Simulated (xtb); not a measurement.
Input for xtb:
```
$ xtb mol.xyz --gfn 2 --chrg 1 --uhf 3 --json

# file mol.xyz
4

N     -1.09019945     0.19550444     0.26322046
C      0.04813358    -0.04939770     0.01378604
O      1.14545157    -0.10550804    -0.33882666
H     -1.82101787    -0.22808056     0.78535375
```

Problem. What does this run give for the total energy, partial charges in atom order?

Solution. 
```json
{
  "total_energy": "-8.7262 Eh",
  "partial_charges_in_atom_order": "N1 0.23, C2 0.24, O3 0.19, H4 0.35"
}
```
